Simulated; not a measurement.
C₂H₃Cl₂FO₂Si, SMILES `CC(=O)O[Si](F)(Cl)Cl`, 11 atoms. Total charge 0; spin multiplicity 1. All runs use 2 threads of an AMD EPYC 7R13 on a shared host and a share of an NVIDIA H100 80 GB. Correlated methods freeze the cores. Open-shell runs search over several starts.

(1) How many basis functions does each run have, and how long does it take? RKS PBE0-D4/def2-SVP energy; UKS ωB97M-V/def2-TZVPP energy of the cation; direct RPA on PBE orbitals/def2-TZVPP energy; RKS r2SCAN0-D4/def2-TZVPP energy; UKS PBE-D4/def2-TZVPP energy of the cation; UHF-MP2/def2-QZVPP energy of the cation; UKS r2SCAN-D4/def2-TZVPP energy of the cation; UKS B2PLYP (frozen core)/def2-TZVPP energy of the cation; RKS B3LYP-D4/def2-TZVPP energy and forces; UKS ωB97X-V/def2-TZVPP energy of the cation; RKS ωB97M-V/def2-SVP energy; RKS PBE0-D4/def2-TZVP relaxation (11 steps). (Best estimate.)

Results:

(1) The calculation gave: Other jobs shared the machine, so times are rough.

```
                                level                    job  functions  wall time  peak host memory (GiB)
              RKS B3LYP-D4/def2-TZVPP      energy and forces        323      7.5 s                    0.93
            RKS r2SCAN0-D4/def2-TZVPP                 energy        323      8.5 s                    0.89
                 RKS PBE0-D4/def2-SVP                 energy        139       12 s                    0.79
                 RKS ωB97M-V/def2-SVP                 energy        139       12 s                    0.87
direct RPA on PBE orbitals/def2-TZVPP                 energy        323       12 s                     1.4
  UKS B2PLYP (frozen core)/def2-TZVPP   energy of the cation        323       15 s                     1.5
               UKS ωB97X-V/def2-TZVPP   energy of the cation        323       16 s                     1.1
                UKS PBE-D4/def2-TZVPP   energy of the cation        323       18 s                    0.93
             UKS r2SCAN-D4/def2-TZVPP   energy of the cation        323       19 s                     1.1
                RKS PBE0-D4/def2-TZVP  relaxation (11 steps)        284       22 s                    0.95
               UKS ωB97M-V/def2-TZVPP   energy of the cation        323       25 s                     1.1
                   UHF-MP2/def2-QZVPP   energy of the cation        585       44 s                     1.3
```

B3LYP here is the variant with VWN-RPA as its local correlation; programs differ in this.
